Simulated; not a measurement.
`C[Si]C(C)C` + HBr → `C[Si]Br` + `CCC` at 700 K and 1 bar (ligand exchange at the Si–C bond).

Program: an electronic-structure code. Geometries: PBE0-D4/def2-TZVP. ΔE: electronic, gas phase. CCSD(T)/CBS adds triple-zeta CCSD(T) − MP2 to the extrapolated MP2 energy (def2 sets, frozen cores). For Br outer-core shells are correlated without core-valence functions, which leaves a few kJ/mol of doubt a bond. Scalar relativity is left out up to krypton. One conformer a species, not always the lowest.

```tsv
species	CCSD(T)/CBS energy (Eh)	H − E (kJ/mol)	S (J/(mol·K))
`C[Si]C(C)C`	-447.26089	431.5	505.6
HBr	-2573.91920	36.5	223.7
`C[Si]Br`	-2902.25975	144.5	378.9
`CCC`	-118.98051	329.4	356.3
```

H − E and S are ideal-gas, rigid-rotor, harmonic terms from PBE0-D4/def2-TZVP, for one conformer and one mirror image of each species. 1 Eh = 2625.50 kJ/mol, R = 8.31446 J/(mol·K).

Problem. By hand: ΔE, ΔH, ΔS and ΔG.

Solution. ΔE = (-2902.25975) + (-118.98051) − (-447.26089) − (-2573.91920) = -0.06017 Eh = -158.0 kJ/mol. Δ(H − E) = 144.5 + 329.4 − 431.5 − 36.5 = 5.9, so ΔH = -152.1 kJ/mol. ΔS = 378.9 + 356.3 − 505.6 − 223.7 = 5.9 J/(mol·K). ΔG = -152.1 − 700 × (5.9)/1000 = -156.2 kJ/mol.

Problem. By hand: the equilibrium constant, and the temperature at which ΔG would vanish if ΔH and ΔS stayed fixed.

Solution. log₁₀ K = −ΔG/(RT ln 10) = 11.7. ΔH and −TΔS have one sign here, so there is no such temperature. One of them is within its doubt of zero, so this could turn.

The number of gas molecules stays the same, so ΔS is small and ΔH decides. A doubt of 5 kJ/mol in ΔE shifts log₁₀ K by 0.4 here. Other conformers and mirror images would add mixing entropy, several J/(mol·K) or more a flexible species. These are equilibria of isolated gas molecules and say nothing of rates. Largest T1 diagnostic: 0.011 (customary marks: 0.02 for closed shells, 0.045 for open ones).

Wall times of runs on species here (2 to 15 atoms): PBE0-D4/def2-TZVP relaxation (4 runs), 2.5 to 41 s each; PBE0-D4/def2-TZVP vibrational analysis (4 runs), 3.5 s to 4.3 min each. They ran on 2 to 4 threads of AMD EPYC 7R13 or Arm Neoverse V1 (where recorded). Some hosts were shared, and the program was a development build.
